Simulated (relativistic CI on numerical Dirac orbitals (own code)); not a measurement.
**One change at a time: Rg³⁵⁺**

Base calculation: Dirac-Coulomb-Breit CI, KLI orbitals optimised for each configuration, model QED (radiative potential, 1s self-energy scaled to tabulated hydrogen-like ionisation energies up to Z = 110 and extrapolated), unscaled Slater integrals.

Configuration list (outside the closed core [Kr] 4d10): 4f¹⁴5s²5p⁶5d⁸, 4f¹⁴5s²5p⁶5d⁷5f, 4f¹⁴5s²5p⁵5d⁹, 4f¹⁴5s²5p⁶5d⁷6s, 4f¹⁴5s²5p⁶5d⁷5g, 4f¹⁴5s²5p⁵5d⁸5f, 4f¹⁴5s5p⁶5d⁹, 4f¹⁴5s²5p⁶5d⁶5f6s, 4f¹⁴5s²5p⁶5d⁷6p, 4f¹⁴5s²5p⁵5d⁸5g, 4f¹⁴5s5p⁶5d⁸5f, 4f¹⁴5s²5p⁶5d⁶6s6p, 4f¹⁴5s²5p⁶5d⁷6d, 4f¹⁴5s²5p⁵5d⁸6s, 4f¹⁴5s²5p⁶5d⁷6f, 4f¹⁴5s²5p⁶5d⁷7p, 4f¹⁴5s5p⁶5d⁷5f6s, 4f¹⁴5s²5p⁵5d⁸6d, 4f¹⁴5s²5p⁶5d⁷7f, 4f¹³5s²5p⁶5d⁹, 4f¹⁴5s²5p⁶5d⁷8p, 4f¹⁴5s²5p⁵5d⁸7s, 4f¹⁴5s5p⁶5d⁸6p, 4f¹⁴5p⁶5d⁹5f, 4f¹⁴5s²5p⁶5d⁶6s², 4f¹⁴5s²5p⁶5d⁵5f6s², 4f¹⁴5s²5p⁶5d⁵5g6s², 4f¹⁴5s²5p⁵5d⁶5f6s², 4f¹⁴5p⁶5d¹⁰, 4f¹⁴5p⁵5d¹⁰5f. Double excitations out of closed p, d and f shells are left out; levels of such configurations are missing from the list, as are those of other unlisted configurations, and high levels can miss mixing partners. These lack a partner that the ground configuration has and come out too high: 4f¹⁴5s²5p⁵5d⁸5g, 4f¹⁴5s²5p⁵5d⁸6s, 4f¹⁴5s²5p⁵5d⁸6d, 4f¹⁴5s²5p⁵5d⁸7s.

Variants: (1) valence Slater integrals scaled by 0.9; (2) Breit term removed; (3) non-relativistic limit. Shifts of the energy above 4f¹⁴5s²5p⁶5d⁸ ³F4, in cm⁻¹, for the lowest level and the first level of each name with at least 55 % of one term (blank where a level changes its place among those of its configuration and J or its character, or is not in the variant):

```json
{"Level": "4f¹⁴5s²5p⁶5d⁸ ³F4", "Base": "0", "Δ(1)": "0", "Δ(2)": "0", "Δ(3)": "0"}
{"Level": "4f¹⁴5s²5p⁶5d⁸ ³F3", "Base": "281314", "Δ(1)": "+238", "Δ(2)": "+4105", "Δ(3)": "-281314"}
{"Level": "4f¹⁴5s²5p⁶5d⁸ ³P1", "Base": "315623", "Δ(1)": "-2946", "Δ(2)": "+3843", "Δ(3)": "-281431"}
{"Level": "4f¹⁴5s²5p⁶5d⁸ ¹G4", "Base": "319475", "Δ(1)": "-3473", "Δ(2)": "+4375", "Δ(3)": "-273082"}
{"Level": "4f¹⁴5s²5p⁶5d⁸ ³F2", "Base": "582675", "Δ(1)": "-1414", "Δ(2)": "+8285", "Δ(3)": ""}
{"Level": "4f¹⁴5s²5p⁵5d⁹ ³F°4", "Base": "1614696", "Δ(1)": "+7266", "Δ(2)": "+7047", "Δ(3)": "-359978"}
{"Level": "4f¹⁴5s²5p⁶5d⁷5f ³P°0", "Base": "1650642", "Δ(1)": "-2342", "Δ(2)": "+3134", "Δ(3)": ""}
```

At this charge energies of transitions that change n are usually good to better than 1 %, and those within a shell (Δn = 0) to a few per cent. Terms inside the open d or f shell come out 10 to 20 % too wide with unscaled integrals.

Ionisation energy from the two ground configurations alone: base 1220.14 eV; Breit term removed 1220.83 eV.

LS names give the leading component of a level, which can be under half, so a name can repeat, a term be missing and a line seem to break the LS rules.

Timing: 4 timed runs behind this took 12 to 18 s of wall time each, on one thread of Arm Neoverse N1. The hosts were shared, so the times are rough.
